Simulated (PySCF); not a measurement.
Choosing a molecule for a target property.

All species are isolated and taken at one optimised geometry, non-relativistic unless stated; the electronic structure was computed with PySCF and density fitting.

Dipoles, sizes and rotational constants follow the conformer. The torsions of the flexible species, by atom-mapped SMILES:
- `[CH2:1]=[CH:2][P:3]([CH3:4])[CH3:5]`: C1–C2–P3–C4 32°
- `[CH2:1]=[CH:2][O:3][Si@@:4]([OH:5])([SiH3:6])[CH:7]=[O:8]`: C1–C2–O3–Si4 5°, C2–O3–Si4–O5 -68°, O3–Si4–C7–O8 165°, H–O5–Si4–O3 -154°
- `[CH3:1][PH2+:2][c:3]1[cH:4][cH:5][cH:6][cH:7][cH:8]1`: C1–P2–C3–C4 -89°

The conformers of `F/C=C1\CCC(=S)C1` aren't listed.

Question: Wanted: HOMO energy between -10 eV and -7.4 eV (PBE0/def2-SVPD) and electronic spatial extent ⟨r²⟩ about the centre of nuclear charge above 1100 bohr² (PBE0/def2-SVPD), at GFN2-xTB geometries. Which candidate meets both?
A. `C=CO[Si@@](O)([SiH3])C=O`
B. `C[PH2+]c1ccccc1`
C. `[SiH3]c1ccccn1`
D. `C=CP(C)C`
E. `N#CCC#CC[SiH3]`

Answer: E. Computed values:
```
                 species  HOMO energy  electronic spatial extent ⟨r²⟩ about the centre of nuclear charge
         C[PH2+]c1ccccc1    -11.68 eV                                                         1276 bohr²
          N#CCC#CC[SiH3]     -7.63 eV                                                         1518 bohr²
          [SiH3]c1ccccn1     -7.21 eV                                                          957 bohr²
C=CO[Si@@](O)([SiH3])C=O     -7.05 eV                                                         1494 bohr²
                C=CP(C)C     -6.38 eV                                                          601 bohr²
```

Question: Wanted: smallest rotational constant above 1 GHz (GFN2-xTB) and dipole moment below 2 D (PBE0/def2-SVPD), at GFN2-xTB geometries. Which candidate meets both?
A. `[SiH3]c1ccccn1`
B. `N#CCC#CC[SiH3]`
C. `C=CO[Si@@](O)([SiH3])C=O`
D. `C=CP(C)C`

Answer: D. Computed values:
```csv
species,smallest rotational constant,dipole moment
N#CCC#CC[SiH3],0.729 GHz,4.10 D
C=CO[Si@@](O)([SiH3])C=O,0.838 GHz,1.52 D
[SiH3]c1ccccn1,1.234 GHz,2.34 D
C=CP(C)C,2.404 GHz,1.22 D
```

Question: Wanted: lowest singlet excitation between 4 eV and 6 eV (TDDFT PBE0/def2-SVPD) and lowest triplet excitation (Tamm–Dancoff) above 3.9 eV (TDA PBE0/def2-SVPD), at GFN2-xTB geometries. Which candidate meets both?
A. `C=CP(C)C`
B. `N#CCC#CC[SiH3]`
C. `F/C=C1\CCC(=S)C1`
D. `O(C=C)[Si@](O)(C=O)[SiH3]`
E. `[SiH3]c1ccccn1`

Answer: A. Computed values:
```
                  species  lowest singlet excitation  lowest triplet excitation (Tamm–Dancoff)
         F/C=C1\CCC(=S)C1                    2.47 eV                                   2.02 eV
O(C=C)[Si@](O)(C=O)[SiH3]                    3.05 eV                                   2.33 eV
           [SiH3]c1ccccn1                    4.46 eV                                   3.79 eV
                 C=CP(C)C                    5.38 eV                                   3.96 eV
           N#CCC#CC[SiH3]                    6.28 eV                                   5.34 eV
```

Question: Wanted: static isotropic polarisability between 80 au and 90 au (PBE0/def2-SVPD) and HOMO–LUMO gap above 7 eV (PBE0/def2-SVPD), at GFN2-xTB geometries. Which candidate meets both?
A. `C=CO[Si@@](O)([SiH3])C=O`
B. `N#CCC#CC[SiH3]`
C. `F/C=C1\CCC(=S)C1`
D. `C=CP(C)C`

Answer: B. Computed values:
```csv
species,static isotropic polarisability,HOMO–LUMO gap
C=CP(C)C,77.2 au,6.26 eV
N#CCC#CC[SiH3],89.4 au,7.72 eV
F/C=C1\CCC(=S)C1,91.3 au,4.22 eV
C=CO[Si@@](O)([SiH3])C=O,100.0 au,5.09 eV
```

Cost: 6 timed runs behind this (TDDFT PBE0/def2-SVPD; inputs of 14 to 18 atoms) took 16 to 89 s of wall time each (median 67 s), on one thread of various Arm Neoverse and Intel Xeon processors (where recorded). Some hosts were shared, so the times are rough.
